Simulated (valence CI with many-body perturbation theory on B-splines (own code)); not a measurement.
## E1 line list for Es83+

Computed by valence CI with perturbative core correlation (CI+MBPT): six valence electrons over a frozen Dirac-Fock core [Ne], a basis of 9 s, 9 p, 8 d, 6 f, 3 g, 1 h functions for each j, with the one-electron correlation potential Σ1, the two-electron term Σ2, the three-electron term Σ3, Breit, model QED; selected CI, second order for the rest, scaled by the run's own slope (own B-spline code, finite nucleus).

No measured spectrum was set against this ion. As an estimate, large intervals hold to a few tenths of a per cent, small ones and those within an open d or f shell to about a per cent. Among the levels kept, up to 1400 cm⁻¹ of a level comes from second order outside the variational space, and about a tenth of that is noise between levels of different J, which matters for small intervals.

Lines 51 to 100 of 204 in falling wavelength, among levels below 2215.9 eV, chosen from the strongest by gf and those to the six lowest levels. Wavelengths and rates use the calculated energies. Electric multipoles are in the length gauge with retardation, E1 and E2 with the static RPA response of the core. Weak lines are less certain than strong ones. Lines between different terms over intervals too small for the method are left out, as are lines whose strength nearly cancels. The highest levels of a list are the least certain.

Levels are named by their leading jj configuration (3d3/2^4 stands for four electrons in 3d with j = 3/2), which in mixed levels can hold well under half, so a name can repeat and another be missing. Letters in brackets count levels of one name in rising energy.

```tsv
λ vac (Å)	Upper	Lower	A (s⁻¹)	S (a.u.) with core polarisation	S without
37.92	(3s^2 3p1/2 3p3/2 3d3/2^2) J=2	(3s^2 3p1/2 3p3/2^2 3d3/2) J=3 [a]	5.34e+10	7.19e-03	7.27e-03
37.82	(3s^2 3p1/2^2 3d3/2 3d5/2) J=2	(3s^2 3p1/2^2 3p3/2 3d5/2) J=1	1.26e+10	1.69e-03	1.70e-03
37.81	(3s 3p1/2^2 3p3/2^2 3d3/2) J=1 [a]	(3s 3p1/2^2 3p3/2^3) J=2	5.18e+10	4.14e-03	4.19e-03
37.79	(3s 3p1/2^2 3p3/2^2 3d3/2) J=2 [c]	(3s^2 3p1/2 3p3/2^2 3d3/2) J=3 [b]	1.74e+10	2.31e-03	2.34e-03
37.76	(3s^2 3p1/2^2 3p3/2 3d3/2) J=1	(3s^2 3p1/2^2 3p3/2^2) J=0	1.33e+10	1.06e-03	1.07e-03
37.76	(3s^2 3p1/2 3p3/2^2 3d3/2) J=2 [a]	(3s^2 3p1/2 3p3/2^3) J=1	7.03e+09	9.33e-04	9.44e-04
37.66	(3s 3p1/2^2 3p3/2^2 3d3/2) J=1 [b]	(3s^2 3p1/2 3p3/2^2 3d3/2) J=0	3.30e+10	2.61e-03	2.64e-03
37.60	(3s^2 3p1/2^2 3d3/2 3d5/2) J=3	(3s^2 3p1/2^2 3p3/2 3d5/2) J=3	7.96e+09	1.46e-03	1.48e-03
37.49	(3s^2 3p1/2 3p3/2^2 3d3/2) J=0	(3s^2 3p1/2 3p3/2^3) J=1	3.61e+10	9.38e-04	9.47e-04
37.49	(3s 3p1/2^2 3p3/2^2 3d3/2) J=3 [b]	(3s^2 3p1/2 3p3/2^2 3d3/2) J=4	1.21e+11	2.19e-02	2.22e-02
37.39	(3s 3p1/2^2 3p3/2^2 3d3/2) J=1 [b]	(3s^2 3p1/2 3p3/2^2 3d3/2) J=2 [a]	3.95e+10	3.05e-03	3.09e-03
36.82	(3s 3p1/2^2 3p3/2^2 3d3/2) J=3 [a]	(3s 3p1/2^2 3p3/2^3) J=2	2.50e+10	4.31e-03	4.36e-03
36.82	(3s^2 3p1/2^2 3d3/2 3d5/2) J=1	(3s^2 3p1/2^2 3p3/2 3d5/2) J=1	6.80e+09	5.02e-04	5.07e-04
36.79	(3s^2 3p1/2 3p3/2 3d3/2^2) J=1	(3s^2 3p1/2 3p3/2^2 3d3/2) J=1 [b]	2.44e+10	1.80e-03	1.82e-03
36.77	(3s 3p1/2^2 3p3/2^2 3d3/2) J=0	(3s^2 3p1/2 3p3/2^2 3d3/2) J=1 [b]	1.96e+11	4.80e-03	4.85e-03
36.75	(3s^2 3p1/2 3p3/2 3d3/2^2) J=2	(3s^2 3p1/2 3p3/2^2 3d3/2) J=2 [a]	5.64e+09	6.91e-04	6.98e-04
36.09	(3s 3p1/2^2 3p3/2^2 3d3/2) J=1 [c]	(3s^2 3p1/2 3p3/2^2 3d3/2) J=2 [b]	1.16e+10	8.05e-04	8.17e-04
36.05	(3s^2 3p1/2^2 3p3/2 3d3/2) J=2	(3s^2 3p1/2^2 3p3/2^2) J=2	2.03e+10	2.34e-03	2.37e-03
36.00	(3s 3p1/2^2 3p3/2^2 3d3/2) J=1 [b]	(3s^2 3p1/2 3p3/2^2 3d3/2) J=1 [a]	1.78e+10	1.23e-03	1.25e-03
35.89	(3s^2 3p1/2^2 3d3/2 3d5/2) J=2	(3s^2 3p1/2^2 3p3/2 3d5/2) J=3	1.47e+10	1.68e-03	1.70e-03
35.88	(3s^2 3p1/2 3p3/2 3d3/2^2) J=1	(3s^2 3p1/2 3p3/2^2 3d3/2) J=0	6.66e+09	4.56e-04	4.60e-04
35.87	(3s^2 3p1/2^2 3d3/2^2) J=2	(3s^2 3p1/2^2 3p3/2 3d3/2) J=1	1.99e+10	2.26e-03	2.29e-03
35.82	(3s^2 3p1/2^2 3d3/2^2) J=2	(3s^2 3p1/2^2 3p3/2 3d3/2) J=3	1.70e+10	1.93e-03	1.95e-03
35.57	(3s 3p1/2^2 3p3/2^2 3d3/2) J=2 [b]	(3s^2 3p1/2 3p3/2^2 3d3/2) J=1 [b]	9.72e+09	1.08e-03	1.09e-03
35.52	(3s 3p1/2^2 3p3/2^2 3d3/2) J=2 [b]	(3s^2 3p1/2 3p3/2^2 3d3/2) J=3 [a]	1.86e+10	2.06e-03	2.08e-03
35.51	(3s 3p1/2^2 3p3/2^2 3d3/2) J=2 [c]	(3s^2 3p1/2 3p3/2^2 3d3/2) J=2 [b]	7.68e+09	8.48e-04	8.60e-04
35.35	(3s^2 3p1/2^2 3d3/2 3d5/2) J=4	(3s^2 3p1/2^2 3p3/2 3d5/2) J=3	8.67e+09	1.70e-03	1.72e-03
34.99	(3s^2 3p1/2^2 3d3/2 3d5/2) J=3	(3s^2 3p1/2^2 3p3/2 3d5/2) J=2	1.48e+10	2.19e-03	2.22e-03
34.98	(3s^2 3p1/2 3p3/2 3d3/2^2) J=3	(3s^2 3p1/2 3p3/2^2 3d3/2) J=4	4.85e+09	7.17e-04	7.29e-04
34.83	(3s^2 3p1/2 3p3/2 3d3/2^2) J=4	(3s^2 3p1/2 3p3/2^2 3d3/2) J=4	1.04e+10	1.95e-03	1.97e-03
34.74	(3s^2 3p1/2^2 3p3/2 3d3/2) J=3	(3s^2 3p1/2^2 3p3/2^2) J=2	7.80e+09	1.13e-03	1.14e-03
34.69	(3s^2 3p1/2^2 3p3/2 3d3/2) J=1	(3s^2 3p1/2^2 3p3/2^2) J=2	3.21e+10	1.98e-03	2.00e-03
34.66	(3s^2 3p1/2 3p3/2^2 3d3/2) J=2 [b]	(3s^2 3p1/2 3p3/2^3) J=2	1.11e+10	1.14e-03	1.15e-03
34.52	(3s^2 3p1/2^2 3d3/2^2) J=2	(3s^2 3p1/2^2 3p3/2 3d3/2) J=2	2.37e+10	2.41e-03	2.43e-03
34.01	(3s^2 3p1/2 3p3/2 3d3/2^2) J=4	(3s^2 3p1/2 3p3/2^2 3d3/2) J=3 [a]	8.23e+09	1.44e-03	1.45e-03
33.71	(3s^2 3p1/2^2 3d3/2 3d5/2) J=3	(3s^2 3p1/2^2 3p3/2 3d5/2) J=4	1.12e+10	1.48e-03	1.49e-03
33.69	(3s^2 3p1/2 3p3/2 3d3/2^2) J=2	(3s 3p1/2^2 3p3/2^3) J=2	2.78e+09	2.62e-04	2.64e-04
33.19	(3s^2 3p1/2 3p3/2 3d3/2^2) J=3	(3s^2 3p1/2 3p3/2^2 3d3/2) J=2 [a]	9.41e+09	1.19e-03	1.20e-03
33.13	(3s 3p1/2^2 3p3/2^2 3d3/2) J=1 [c]	(3s^2 3p1/2 3p3/2^2 3d3/2) J=1 [b]	1.61e+10	8.66e-04	8.75e-04
32.73	(3s^2 3p1/2 3p3/2^2 3d3/2) J=3 [b]	(3s^2 3p1/2 3p3/2^3) J=2	3.92e+09	4.74e-04	4.79e-04
32.71	(3s^2 3p1/2^2 3d3/2 3d5/2) J=1	(3s^2 3p1/2^2 3p3/2 3d5/2) J=2	2.61e+10	1.35e-03	1.37e-03
32.59	(3s 3p1/2^2 3p3/2^2 3d3/2) J=2 [c]	(3s^2 3p1/2 3p3/2^2 3d3/2) J=3 [a]	3.47e+10	2.97e-03	3.01e-03
32.59	(3s 3p1/2^2 3p3/2^2 3d3/2) J=3 [b]	(3s 3p1/2^2 3p3/2^3) J=2	3.02e+09	3.62e-04	3.66e-04
32.32	(3s^2 3p1/2^2 3d3/2^2) J=0	(3s^2 3p1/2^2 3p3/2 3d3/2) J=1	8.42e+10	1.40e-03	1.42e-03
32.19	(3s 3p1/2^2 3p3/2^2 3d3/2) J=1 [c]	(3s^2 3p1/2 3p3/2^2 3d3/2) J=2 [a]	2.75e+10	1.36e-03	1.37e-03
31.89	(3s^2 3p1/2^2 3d3/2 3d5/2) J=4	(3s^2 3p1/2^2 3p3/2 3d5/2) J=4	3.56e+10	5.13e-03	5.18e-03
31.79	(3s 3p1/2^2 3p3/2^2 3d3/2) J=2 [b]	(3s 3p1/2^2 3p3/2^3) J=2	6.21e+09	4.92e-04	4.98e-04
31.72	(3s 3p1/2^2 3p3/2^2 3d3/2) J=2 [c]	(3s^2 3p1/2 3p3/2^2 3d3/2) J=2 [a]	6.46e+09	5.09e-04	5.14e-04
31.44	(3s^2 3p1/2 3p3/2^2 3d3/2) J=2 [c]	(3s^2 3p1/2 3p3/2^3) J=2	5.64e+09	4.33e-04	4.39e-04
29.73	(3s^2 3p1/2 3p3/2^2 3d3/2) J=1 [c]	(3s^2 3p1/2 3p3/2^3) J=1	1.88e+10	7.31e-04	7.40e-04
```

Time and hardware: the run behind this needed 12 min (wall time) on one thread of Intel Xeon at 2.3 GHz. The host was shared with other jobs, which can slow a run.
